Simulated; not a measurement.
Basis sets compared for W(NMe)2(OH)2 (C₂H₈N₂O₂W). Total charge 0; singlet. Geometry PBE-D4/def2-SVP. The program on 4 threads of Arm Neoverse V2 on a shared host; times are rough, and most runs start from earlier orbitals.

```xyz
15

W     0.6231    0.8178   -0.4369
N     1.0342   -0.0886    1.0288
C     0.9862   -1.0514    2.0756
H     1.8534   -1.7481    2.0196
H     1.0281   -0.5576    3.0728
H     0.0578   -1.6664    2.0476
N    -0.9117    0.2487   -1.1148
C    -2.1369   -0.4587   -1.2687
H    -3.0085    0.2329   -1.2137
H    -2.1830   -0.9641   -2.2601
H    -2.2783   -1.2417   -0.4885
O     2.0246    0.4695   -1.7211
H     1.7962    0.3233   -2.6565
O     0.3694    2.6728    0.0420
H     0.7455    3.0119    0.8739
```

In the def2 sets W takes a core potential; there is no spin–orbit coupling.

```tsv
level	functions	energy (Eh)	HOMO (eV)	LUMO (eV)	wall time
PBE-D4/def2-SVP	156	-407.6179	-5.39	-1.16	1.8 s
PBE0-D4/def2-SVP	156	-407.5523	-6.70	-0.43	2.4 s
```

Q: Estimate the rows for PBE-D4/def2-TZVP, PBE0-D4/def2-TZVP (with forces).

A: 
```csv
level,functions,energy (Eh),HOMO (eV),LUMO (eV),wall time
PBE-D4/def2-TZVP,274,-408.0330,-5.52,-1.31,3 s
PBE0-D4/def2-TZVP (with forces),274,-407.9663,-6.79,-0.54,6.5 s
```
